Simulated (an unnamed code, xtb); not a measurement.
One start relaxed at several levels (xtb for GFN2-xTB, else the unnamed code in def2-TZVP; the unnamed code runs unrestricted): GaBr2 (intended: SMILES [Br][Ga][Br]), all coordinates scaled by 1.25.

```xyz
3

Ga    -0.3792     0.9730    -0.2863
Br    -2.1140    -1.4995    -0.2272
Br     2.4932     0.5265     0.5135
```
Charge 0, spin multiplicity 2.

Bonds are judged by distance (1.2 times the sum of covalent radii, 1.32 for bridging hydrogen, 1.5 where pieces are held stiffly; atoms across a flat four-ring of two O, N, S or halogen bridges, and doubly bridged s-block atoms, are not joined).

The multiplicity alone is fixed; the levels may sit in different spatial states.

```tsv
level	first stationary point	lowering from it (kcal/mol)	final structure	point group	Br–Ga bonds (Å)	lowest mode (cm⁻¹)	rough cost (core-s, shared machine)
GFN2-xTB	minimum	0.0	same bonds	C2v	2.417	49	-
PBE	minimum	0.0	same bonds	C2v	2.344	70	200
PBE0	minimum	0.0	same bonds	C2v	2.315	77	200
```

GFN2-xTB: This xTB method has no spin polarisation; the multiplicity only sets the occupations.
PBE, PBE0: At the end point <S²> = 0.75.
